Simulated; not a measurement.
Compare A (`CBO[SiH2]C`) with its isomer B (`B[SiH](C)CO`).

Gas-phase electronic energies from the program, PBE0-D4/def2-TZVP geometries. CCSD(T)/CBS is the MP2 limit (def2-TZVPP, def2-QZVPP) plus CCSD(T) − MP2 in def2-TZVPP, frozen cores. DFT in def2-TZVPP. Each species was taken in one conformer, which may not be the lowest.

A:

```xyz
14

C     2.5404   -0.3024   -0.9644
B     1.4056   -0.3750    0.1044
O     0.1045   -0.3982   -0.2698
Si   -1.3071   -0.4702    0.5971
C    -2.3269    1.0353    0.2215
H     2.1732   -0.2666   -1.9916
H     3.2085   -1.1650   -0.8582
H     3.1734    0.5739   -0.7832
H     1.6640   -0.4106    1.2846
H    -0.9914   -0.5570    2.0489
H    -2.0166   -1.7051    0.1747
H    -1.8124    1.9458    0.5370
H    -3.2839    0.9860    0.7481
H    -2.5311    1.1091   -0.8490
```

B:

Z-matrix (Å, degrees):
```
Si
C 1 1.882
C 1 1.898 2 109.3
B 1 2.014 2 108.3 3 -120.0
H 1 1.497 2 109.7 3 120.0
H 2 1.093 1 109.9 3 -64.6
H 2 1.092 1 111.8 3 175.1
H 2 1.092 1 110.2 3 54.3
O 3 1.426 1 110.8 2 -66.4
H 3 1.094 1 110.2 2 50.7
H 3 1.099 1 111.8 2 168.6
H 4 1.201 1 123.2 2 105.5
H 4 1.197 1 121.1 2 -72.5
H 9 0.961 3 107.9 1 -58.7
```

Task: Which is lower in electronic energy at CCSD(T)/CBS, and by how much? (Estimate.)

Result: the program gave: A, by 92.6 kcal/mol.

Task: Give E(B) − E(A) in kcal/mol with CCSD(T)/def2-TZVPP, PBE0-D4, MP2/def2-TZVPP, CCSD/def2-TZVPP, r2SCAN-D4, BLYP-D4, ωB97M-V. (An estimate is asked.)

Result: Computed: CCSD(T)/def2-TZVPP 92.3, PBE0-D4 89.4, MP2/def2-TZVPP 95.5, CCSD/def2-TZVPP 93.0, r2SCAN-D4 92.8, BLYP-D4 90.5, ωB97M-V 93.1. None reverses the order clearly.

Task: Does the order hold for the free energy at 298.15 K (harmonic terms from PBE0-D4)? (Best estimate.)

Result: the program gave: Yes: G(B) − G(A) = +92.6 kcal/mol, for one conformer each. Modes under 60 cm⁻¹, often nearly free rotors, make the harmonic entropy too high.

Largest T1 diagnostic: 0.012.

From PBE to PBE0 (25 % exact exchange), in def2-TZVPP and without D4, E(B) − E(A) moves by +2.2 kcal/mol. In def2-TZVPP, CCSD(T) changes the Hartree–Fock value by −5.2 kcal/mol (the triples alone add −0.6 kcal/mol) and MP2 changes it by −2.1 kcal/mol.

Wall times of runs on species here (14 atoms): BLYP-D4/def2-TZVPP single point (2 runs), 2 to 2.5 s each; r2SCAN-D4/def2-TZVPP single point (2 runs), 3.6 to 4.4 s each; B97M-V/def2-TZVPP single point (2 runs), 6.5 to 8.5 s each; MP2/def2-QZVPP single point (2 runs), 21 to 29 s each; PBE0-D4/def2-TZVP relaxation (2 runs), 37 to 38 s each; PBE0-D4/def2-TZVP vibrational analysis (2 runs), 2.5 to 3.5 min each. They ran on 4 threads of AMD EPYC 9B14 or Intel Xeon Platinum 8259CL. The hosts were shared, so the times are rough. The program was a development build.
